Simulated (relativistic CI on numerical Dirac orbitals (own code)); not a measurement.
Electric-dipole transitions in Sg XXIV

These numbers are calculated, not measured: Dirac-Coulomb-Breit CI, KLI orbitals optimised for each configuration, model QED, unscaled Slater integrals (own radial code, finite nucleus).

CI space (outside the closed core [Xe] 4f14): 5d10 5f3 6s2, 5d10 5f4 6s, 5d10 5f3 6s 6p, 5d10 5f2 6s2 6p, 5d10 5f3 6s 6d, 5d10 5f2 6s 6p2, 5d10 5f2 6s2 5g, 5d9 5f4 6s2, 5d10 5f4 6d, 5d10 5f2 6s2 6d, 5d10 5f3 6s 6f, 5d10 5f 6s2 6p 6d, 5d10 5f 6s2 5g 6p, 5d10 5f2 6s2 7s, 5d10 5f2 6s2 6f, 5d10 5f3 6s 7s, 5d10 5f2 6s2 7p, 5d10 5f 6s2 6p 6g, 5d10 5f 6s2 6d 6f, 5d10 5f2 6s2 8s, 5d10 5f2 6s2 7f, 5d10 5f2 6s2 9s, 5d10 5f 6s2 6p2, 5d10 5f 6s 6p3, 5d10 6s2 6p3, 5d10 5f 6s 6p2 6d, 5d10 6s2 5g 6p2, 5d10 5f 6s2 6d2, 5d10 5f 6s 6p 6d2, 5d10 6s2 6p 6d2, 5d10 5f 6s 6d3, 5d10 6s2 5g 6d2. Double excitations out of closed p, d and f shells are left out; levels of such configurations are missing from the list, as are those of other unlisted configurations, and high levels can miss mixing partners.

```csv
λ vac (Å),Lower,Upper,A (s⁻¹),log gf,S velocity/length
245.96,5d10 5f3 6s2 4I°_9/2 [1],5d10 5f3 6s 6p 4G_11/2 [356],5.04e+06,-3.26,0.22
252.49,5d10 5f3 6s2 4I°_11/2 [3],5d10 5f3 6s 6p 2K_13/2 [389],6.70e+06,-3.05,0.39
253.90,5d10 5f3 6s2 4I°_9/2 [1],5d10 5f3 6s 6p 4H_11/2 [343],4.21e+06,-3.31,0.25
258.86,5d10 5f3 6s2 4I°_13/2 [6],5d10 5f3 6s 6p 2K_15/2 [398],4.35e+06,-3.16,0.79
259.55,5d10 5f3 6s2 4I°_11/2 [3],5d10 5f3 6s 6p 4I_11/2 [372],9.02e+06,-2.96,0.24
259.70,5d10 5f3 6s2 4I°_9/2 [1],5d10 5f3 6s 6p 4G_11/2 [330],5.75e+06,-3.16,0.24
264.45,5d10 5f3 6s2 4I°_11/2 [3],5d10 5f3 6s 6p 4H_13/2 [367],3.08e+07,-2.34,0.27
266.28,5d10 5f3 6s2 2G°_9/2 [5],5d10 5f3 6s 6p 2H_11/2 [381],7.87e+06,-3.00,0.24
269.73,5d10 5f3 6s2 4I°_9/2 [1],5d10 5f3 6s 6p 2I_11/2 [315],2.00e+07,-2.58,0.46
272.08,5d10 5f3 6s2 4I°_13/2 [6],5d10 5f3 6s 6p 4H_13/2 [377],2.24e+07,-2.46,0.21
272.21,5d10 5f3 6s2 4G°_5/2 [4],5d10 5f3 6s 6p 4G_7/2 [358],5.16e+06,-3.34,0.23
272.94,5d10 5f3 6s2 4F°_3/2 [2],5d10 5f3 6s 6p 4D_1/2 [338],2.41e+07,-3.27,0.23
273.09,5d10 5f3 6s2 2G°_9/2 [5],5d10 5f3 6s 6p 4F_9/2 [369],7.05e+06,-3.10,0.21
273.91,5d10 5f3 6s2 4I°_13/2 [6],5d10 5f3 6s 6p 4I_11/2 [372],6.54e+06,-3.05,0.21
278.97,5d10 5f3 6s2 4G°_5/2 [4],5d10 5f3 6s 6p 2G_7/2 [348],3.13e+07,-2.54,0.24
280.85,5d10 5f3 6s2 4I°_9/2 [1],5d10 5f3 6s 6p 6G_9/2 [298],7.51e+06,-3.05,0.28
283.22,5d10 5f3 6s2 2G°_9/2 [5],5d10 5f3 6s 6p 4H_9/2 [354],1.09e+07,-2.88,0.41
291.92,5d10 5f3 6s2 4I°_11/2 [3],5d10 5f3 6s 6p 4H_13/2 [322],1.70e+07,-2.52,0.24
295.90,5d10 5f3 6s2 4I°_13/2 [6],5d10 5f3 6s 6p 4K_13/2 [342],4.32e+07,-2.10,0.21
297.77,5d10 5f3 6s2 4I°_11/2 [3],5d10 5f3 6s 6p 4K_13/2 [316],2.30e+08,-1.37,0.20
305.03,5d10 5f3 6s2 4G°_5/2 [4],5d10 5f3 6s 6p 2G_7/2 [311],1.48e+07,-2.78,0.22
344.48,5d10 5f3 6s2 2G°_9/2 [5],5d10 5f3 6s 6p 4K_11/2 [284],6.15e+06,-2.88,0.25
347.45,5d10 5f3 6s2 4I°_13/2 [6],5d10 5f3 6s 6p 4K_13/2 [287],1.89e+06,-3.32,0.21
350.94,5d10 5f3 6s2 4G°_5/2 [4],5d10 5f3 6s 6p 4P_3/2 [273],5.95e+06,-3.36,0.24
638.00,5d10 5f3 6s2 4I°_11/2 [3],5d10 5f4 6s 4K_13/2 [115],1.26e+06,-2.97,0.23
650.24,5d10 5f3 6s2 4I°_13/2 [6],5d10 5f4 6s 4K_15/2 [139],1.31e+06,-2.88,0.31
671.37,5d10 5f3 6s2 2G°_9/2 [5],5d10 5f4 6s 4G_11/2 [124],6.28e+05,-3.29,0.41
```

Terms are leading LS components. Brackets give the number of a level in order of energy, since labels repeat. The list gives strong lines, with weight on those to low levels, among the lowest 400 of 8563 levels, so that lines to higher ones, which can be the strongest, are missing. Levels whose partners in the same complex of configurations lie outside the list can be far off, and so can their lines. Rates are taken at the computed energies, electric ones in the length gauge. A velocity-to-length ratio far from 1 marks an uncertain rate.

At this charge transitions that keep the count of f electrons are usually good to a few per cent. Terms inside the open d or f shell come out 10 to 20 % too wide with unscaled integrals. Levels that differ in their count of f electrons can be misplaced by several ten thousand cm⁻¹, since the correlation energy of f electrons is missing or only estimated; rates across such gaps can be off by orders of magnitude.

LS names give the leading component of a level, which can be under half, so a name can repeat, a term be missing and a line seem to break the LS rules.

Run time: the calculation behind this took 12 s on one thread of Arm Neoverse V1. The host was shared, so the time is rough.
